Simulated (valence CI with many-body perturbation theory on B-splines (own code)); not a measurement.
# Energy levels of Lr96+

Level of theory: valence CI with perturbative core correlation (CI+MBPT): five valence electrons over a frozen Dirac-Fock core [He], a basis of 9 s, 9 p, 8 d, 6 f, 3 g, 1 h functions for each j, with the one-electron correlation potential Σ1, the two-electron term Σ2, the three-electron term Σ3, Breit, model QED; selected CI, second order for the rest (own B-spline code, finite nucleus).

No measured spectrum was set against this ion. As an estimate, large intervals hold to a few tenths of a per cent, small ones and those within an open d or f shell to about a per cent. Among the levels kept, up to 1500 cm⁻¹ of a level comes from second order outside the variational space, and about a tenth of that is noise between levels of different J, which matters for small intervals.

Levels 46 to 79 of 79, with energies above the lowest level, (2s^2 2p1/2^2 2p3/2) J=3/2. "Leading %" is the weight of the configuration and term that name the level; weights of strongly mixed levels are sums over their largest components and can fall short. In the jj column 3d3/2^4 stands for four electrons in 3d with j = 3/2. Lifetimes count E1, E2, E3, M1 and M2 decay at the calculated energies, and are blank where another channel may lead or the interval is too uncertain; long ones can be off by a factor of two.

| No. | Configuration | Term | J | E (eV) | Leading % | g | Second component | Lifetime | Leading jj |
| --- | --- | --- | --- | --- | --- | --- | --- | --- | --- |
| 46 | 2s²2p²3p | ²D° | 3/2 | 25894 | 52 | 1.054 | 20 % 2s²2p²3p ²P° | 14.0 fs | 2s^2 2p1/2 2p3/2 3p3/2 (100 %) |
| 47 | 2s²2p²3p | ²F° | 7/2 | 25896 | 66 | 1.179 | 34 % 2s²2p²3p ⁴D° | 13.4 fs | 2s^2 2p1/2 2p3/2 3p3/2 (100 %) |
| 48 | 2s²2p²3p | ⁴S° | 3/2 | 25938 | 36 | 1.415 | 29 % 2s²2p²3p ²D° | 15.3 fs | 2s^2 2p1/2 2p3/2 3p3/2 (100 %) |
| 49 | 2s²2p²3p | ²D° | 5/2 | 25944 | 68 | 1.137 | 14 % 2s²2p²3p ²F° | 14.1 fs | 2s^2 2p1/2 2p3/2 3p3/2 (100 %) |
| 50 | 2s²2p²3p | ²P° | 1/2 | 25986 | 88 | 0.551 | 8 % 2s²2p²3p ⁴D° | 11.3 fs | 2s^2 2p1/2 2p3/2 3p3/2 (100 %) |
| 51 | 2s²2p²3d | ⁴F | 5/2 | 26040 | 49 | 0.919 | 41 % 2s²2p²3d ²F | 1.36 fs | 2s^2 2p1/2 2p3/2 3d3/2 (100 %) |
| 52 | 2s²2p²3d | ⁴F | 3/2 | 26043 | 43 | 0.910 | 25 % 2s²2p²3d ²P | 407 as | 2s^2 2p1/2 2p3/2 3d3/2 (100 %) |
| 53 | 2s²2p²3d | ²G | 7/2 | 26055 | 58 | 0.955 | 25 % 2s²2p²3d ²F | 3.17 fs | 2s^2 2p1/2 2p3/2 3d3/2 (100 %) |
| 54 | 2s²2p²3d | ⁴D | 1/2 | 26057 | 76 | 0.314 | 16 % 2s²2p²3d ²P | 629 as | 2s^2 2p1/2 2p3/2 3d3/2 (100 %) |
| 55 | 2s²2p²3d | ²D | 5/2 | 26075 | 39 | 1.087 | 28 % 2s²2p²3d ²F | 111 as | 2s^2 2p1/2 2p3/2 3d3/2 (100 %) |
| 56 | 2s²2p²3d | ²D | 3/2 | 26081 | 48 | 1.056 | 19 % 2s²2p²3d ²P | 119 as | 2s^2 2p1/2 2p3/2 3d3/2 (100 %) |
| 57 | 2s²2p²3d | ²P | 1/2 | 26098 | 40 | 1.421 | 28 % 2s²2p²3d ⁴P | 116 as | 2s^2 2p1/2 2p3/2 3d3/2 (100 %) |
| 58 | 2s2p³3p | ⁴D | 7/2 | 26419 | 49 | 1.369 | 22 % 2s2p³3p ⁶P | 15.8 fs | 2s 2p1/2^2 2p3/2 3p3/2 (94 %) |
| 59 | 2s2p³3p | ²P | 3/2 | 26440 | 33 | 1.446 | 27 % 2s2p³3p ⁴P | 1.11 fs | 2s 2p1/2^2 2p3/2 3p3/2 (98 %) |
| 60 | 2s2p³3p | ⁴P | 5/2 | 26468 | 38 | 1.366 | 20 % 2s2p³3p ²D | 957 as | 2s 2p1/2^2 2p3/2 3p3/2 (96 %) |
| 61 | 2s2p³3p | ²P | 1/2 | 26480 | 42 | 1.296 | 21 % 2s2p³3p ⁴P | 700 as | 2s 2p1/2^2 2p3/2 3p3/2 (100 %) |
| 62 | 2s²2p²3d | ⁴D | 7/2 | 26486 | 45 | 1.280 | 36 % 2s²2p²3d ⁴F | 8.50 fs | 2s^2 2p1/2 2p3/2 3d5/2 (95 %) |
| 63 | 2s²2p²3d | ²G | 9/2 | 26495 | 66 | 1.134 | 34 % 2s²2p²3d ⁴F | 397 fs | 2s^2 2p1/2 2p3/2 3d5/2 (100 %) |
| 64 | 2s²2p²3d | ²P | 3/2 | 26506 | 45 | 1.297 | 22 % 2s²2p²3d ⁴P | 238 as | 2s^2 2p1/2 2p3/2 3d5/2 (97 %) |
| 65 | 2s²2p²3d | ²F | 5/2 | 26507 | 43 | 1.075 | 19 % 2s²2p²3d ²D | 212 as | 2s^2 2p1/2 2p3/2 3d5/2 (100 %) |
| 66 | 2s²2p²3d | ²D | 5/2 | 26526 | 41 | 1.261 | 36 % 2s²2p²3d ⁴P | 118 as | 2s^2 2p1/2 2p3/2 3d5/2 (92 %) |
| 67 | 2s²2p²3d | ²F | 7/2 | 26533 | 72 | 1.104 | 14 % 2s²2p²3d ⁴F | 107 as | 2s^2 2p1/2 2p3/2 3d5/2 (100 %) |
| 68 | 2s²2p²3d | ²D | 3/2 | 26551 | 58 | 0.928 | 25 % 2s²2p²3d ²P | 158 as | 2s^2 2p1/2 2p3/2 3d5/2 (99 %) |
| 69 | 2s²2p²3d | ²P | 1/2 | 26553 | 51 | 1.302 | 37 % 2s²2p²3d ²S | 162 as | 2s^2 2p1/2 2p3/2 3d5/2 (94 %) |
| 70 | 2s2p³3d | ⁴D° | 5/2 | 26577 | 29 | 1.186 | 15 % 2s2p³3d ⁶D° | 1.34 fs | 2s 2p1/2^2 2p3/2 3d3/2 (100 %) |
| 71 | 2s2p³3p | ²D | 5/2 | 26582 | 34 | 1.241 | 21 % 2s2p³3p ⁴P | 699 as | 2s 2p1/2^2 2p3/2 3p3/2 (96 %) |
| 72 | 2s2p³3d | ²F° | 7/2 | 26587 | 29 | 1.153 | 21 % 2s2p³3d ⁴F° | 2.71 fs | 2s 2p1/2^2 2p3/2 3d3/2 (100 %) |
| 73 | 2s2p³3d | ⁴D° | 3/2 | 26588 | 30 | 1.279 | 20 % 2s2p³3d ⁶D° | 701 as | 2s 2p1/2^2 2p3/2 3d3/2 (100 %) |
| 74 | 2s2p³3d | ⁴P° | 1/2 | 26601 | 46 | 2.062 | 22 % 2s2p³3d ⁶D° | 1.42 fs | 2s 2p1/2^2 2p3/2 3d3/2 (100 %) |
| 75 | 2s2p³3p | ²P | 3/2 | 26612 | 39 | 1.209 | 22 % 2s2p³3p ²D | 910 as | 2s 2p1/2^2 2p3/2 3p3/2 (98 %) |
| 76 | 2s2p³3p | ⁴P | 1/2 | 26621 | 33 | 1.677 | 26 % 2s2p³3p ²P | 1.23 fs | 2s 2p1/2^2 2p3/2 3p3/2 (94 %) |
| 77 | 2s2p³3d | ²D° | 3/2 | 26725 | 41 | 0.874 | 21 % 2s2p³3d ⁴F° | 690 as | 2s 2p1/2^2 2p3/2 3d3/2 (100 %) |
| 78 | 2s2p³3d | ²F° | 5/2 | 26728 | 38 | 0.900 | 20 % 2s2p³3d ⁴G° | 1.09 fs | 2s 2p1/2^2 2p3/2 3d3/2 (100 %) |
| 79 | 2s2p³3d | ⁴D° | 1/2 | 26745 | 44 | 0.593 | 32 % 2s2p³3d ²P° | 631 as | 2s 2p1/2^2 2p3/2 3d3/2 (100 %) |

The calculation behind this took 3.7 min of wall time on one thread of Intel Xeon Platinum 8259CL (Skylake/Cascade Lake). The host was shared, so the time is rough.
